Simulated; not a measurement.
The mean radii <r> (bohr) of the occupied orbitals of an atom or ion are listed with their occupations. Method: non-relativistic Kohn-Sham, PBE, spin-polarised, spherical densities, point nucleus; computed with a radial shooting solver on a logarithmic mesh with Libxc functionals.

| orbital | occ. | <r> |
|---|---|---|
| 1s | 2 | 0.01467 |
| 2s | 2 | 0.06114 |
| 2p | 6 | 0.05148 |
| 3s | 2 | 0.1509 |
| 3p | 6 | 0.1427 |
| 3d | 10 | 0.1230 |
| 4s | 2 | 0.3156 |
| 4p | 6 | 0.3132 |
| 4d | 10 | 0.3057 |
| 4f | 14 | 0.2858 |
| 5s | 2 | 0.6328 |
| 5p | 6 | 0.6532 |
| 5d | 10 | 0.7070 |
| 6s | 2 | 1.431 |
| 6p | 6 | 1.595 |
| 5f | 14 | 0.9186 |

Name the element and its charge. Open shells, if any, are filled with parallel spins first.

Answer. Z = 103, lawrencium, charge +3: Lr3+ in [Rn] 5f14. The 1s radius gives Z: for a bare nucleus <r> = 1.5/Z, 0.01456 bohr for Z = 103, and screening makes it slightly larger (0.01467 here). The occupations add up to 100, and the charge is Z minus that.

Run time: the run behind this needed 0.32 s on one thread (processor not recorded).
